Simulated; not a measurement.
Task: Ionisation of the dubnium ion Db2+, [Rn] 5f14 6d2 7s1, to [Rn] 5f14 6d2 as the strength of local exchange is varied. All-electron calculation, scalar-relativistic Kohn-Sham, Slater X-alpha exchange (alpha = 2/3 is LDA exchange), no correlation, spin-polarised, spherical densities, point nucleus; open shells are filled with parallel spins first (spin-orbit coupling, left out, can overturn this in heavy ions). Program: a radial shooting solver on a logarithmic mesh with Libxc functionals.

| alpha | E(Db2+) (hartree) | exchange (hartree) | IE (eV) | -e of the level emptied (eV) | <r> of it (bohr) |
|---|---|---|---|---|---|
| 0.559 | -39394.8723 | -479.8494 | 23.695 | 19.926 (7s) | 2.800 |
| 0.604 | -39433.9522 | -519.0163 | 24.167 | 20.397 (7s) | 2.778 |
| 0.667 | -39488.7323 | -573.9843 | 24.835 | 21.066 (7s) | 2.746 |
| 0.944 | -39730.5346 | -817.5264 | 27.866 | 24.127 (7s) | 2.616 |
| 0.961 | -39745.4245 | -832.5715 | 28.057 | 24.321 (7s) | 2.609 |
| x | -39393.1364 | -478.1105 | 23.675 | 19.905 (7s) | 2.801 |

Which alpha was used in the last row?

Result: alpha = 0.557. NIST Atomic Spectra Database: 23 +/- 1.6 eV (theoretical). The central value is not met in this range of alpha. Open shells are spherical and high-spin; term and fine-structure splittings are not resolved. Spin-orbit splitting is averaged out at the scalar-relativistic level.

Run times: 12 timed runs behind this needed 0.39 to 0.43 s of wall time each (median 0.41 s), on one thread (processor not recorded).
